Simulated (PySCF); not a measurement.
Geometry:
```csv
atom,x (Å),y (Å),z (Å)
Cu1,0.025,0.000,-2.114
N2,0.021,-0.003,-0.246
C3,0.014,-0.006,0.908
C4,0.007,-0.012,2.354
H5,-0.915,0.460,2.724
H6,0.874,0.547,2.733
H7,0.056,-1.046,2.723
C8,0.026,-0.004,-3.971
N9,0.026,-0.005,-5.136
```

Geometry: PBE0-D3(BJ)/def2-SVP; GIAO absolute shieldings from PySCF, gas phase, non-relativistic, averaged over equivalent atoms.

At B3LYP/pcSseg-1 (pcSseg-2 on Cu) (173 basis functions, 15 s wall time on 1 thread of an Arm Neoverse V1, shared host):
| atoms | σ (ppm) |
| --- | --- |
| Cu1 | 1061.5 |
| N9 | -96.8 |
| N2 | 30.1 |
| C8 | 46.8 |
| C3 | 63.7 |
| C4 | 178.6 |
| H5/H6/H7 | 29.19 |

Question: What do these become at PBE0/pcSseg-1 (pcSseg-2 on Cu)?

Answer: 
| atoms | σ at PBE0/pcSseg-1 (pcSseg-2 on Cu) | change |
| --- | --- | --- |
| Cu1 | 1115.6 | +54.1 |
| N9 | -93.9 | +2.9 |
| N2 | 34.0 | +3.9 |
| C8 | 49.0 | +2.2 |
| C3 | 66.6 | +2.9 |
| C4 | 183.1 | +4.5 |
| H5/H6/H7 | 29.06 | -0.13 |

The largest change is at Cu1 (Cu bonded to C, N). Cost: 173 basis functions, 24 s wall time on 1 thread of an Arm Neoverse V1, shared host. The order of the carbon signals is the same at both levels.
